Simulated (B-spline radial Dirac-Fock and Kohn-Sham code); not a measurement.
Photoelectron lines of Cf³⁺ at 133 eV

System: californium as Cf³⁺, [Rn] 5f9.

Input file task.json (cfg lists n, l and occupation; rrms is the nuclear radius in fm):

```json
{"items": [{
  "Z": 98,
  "q": 3,
  "cfg": [[1, 0, 2], [2, 0, 2], [2, 1, 6], [3, 0, 2], [3, 1, 6], [3, 2, 10], [4, 0, 2], [4, 1, 6], [4, 2, 10], [4, 3, 14], [5, 0, 2], [5, 1, 6], [5, 2, 10], [5, 3, 9], [6, 0, 2], [6, 1, 6]],
  "A": 251,
  "rrms": 5.8435,
  "do": ["binding", "quiet", "photo"],
  "hv": [39.8, 68.2, 81.9, 112.0, 130.0, 133.0, 313.0, 562.0, 574.0, 753.0, 1020.0, 1900.0, 1990.0, 2530.0, 4680.0, 9700.0, 13000.0, 13900.0, 16500.0, 25100.0, 43100.0, 43500.0, 45400.0, 86000.0]
}]}
```

Launch: `python xray_run.py task.json out`

These are calculated numbers from a B-spline atomic structure program; the model is independent-particle photoionisation in a Dirac-Hartree-Slater potential with a Latter tail, all multipoles, thresholds from Dirac-Fock ΔSCF. The asymmetry parameter β is from the dipole term alone. Kinetic energies are from the vacuum level. Open shells are spread statistically over j, without multiplet splitting.

```csv
subshell,electrons,binding (eV),kinetic (eV),σ (kb),β
5f5/2,3.86,38.43,94.57,2400,0.63
5f7/2,5.14,36.66,96.34,2810,0.69
6s,2,93.90,39.10,65.9,-0.77
6p1/2,2,67.77,65.23,217,1.50
6p3/2,4,53.18,79.82,177,-0.06
```

Branching ratios of the spin-orbit partners (statistical value in brackets): 5f 1.17 (1.33), 6p 0.81 (2.00).

At such low photon energies correlation between channels can change these cross sections by tens of per cent.

Run: 13 s of CPU time on 1 thread of Neoverse-N1 (shared host), peak memory 0.49 GiB.
